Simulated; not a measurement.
C2H5AlO, SMILES `[CH3][AlH][CH]=O`. Total charge 0; spin multiplicity 1.

```xyz
9

C    -1.323   -0.255    0.688
Al    0.046    0.758   -0.244
C     1.747   -0.240   -0.738
O     1.801   -1.427   -0.497
H    -1.489    0.145    1.695
H    -1.043   -1.307    0.783
H    -2.285   -0.198    0.170
H    -0.096    2.294   -0.634
H     2.641    0.232   -1.224
```

(1) List the harmonic frequencies (cm⁻¹, unscaled) at PBE0-D4/def2-TZVP. (Estimate.)

(2) Is this a minimum?

(3) Give the ideal-gas thermochemistry at 298.15 K and 1 bar (rigid rotor, harmonic oscillator; point group Cs, symmetry number 1).

Answers

(1) The calculation gave: 21, 56, 109, 311, 360, 518, 589, 612, 696, 766, 794, 1216, 1386, 1434, 1442, 1732, 1902, 2766, 3036, 3108, 3138.

(2) Yes, all 21 modes are real.

(3) Zero-point energy 155.5 kJ/mol; H(298) − E = 176.0 kJ/mol; entropy 349.6 J/(mol·K), of which translation 162.2, rotation 106.8, vibration 80.7; G(298) − E = 71.8 kJ/mol. Modes under 100 cm⁻¹ are hindered rotations or soft bends, so the harmonic entropy is rough.

Wall-clock times of runs on this molecule (9 atoms): PBE0-D4/def2-TZVP relaxation, 34 s; PBE0-D4/def2-TZVP vibrational analysis, 2.2 min. They ran on 2 threads of Arm Neoverse V1. The hosts were shared, so the times are rough. The program was a development build.
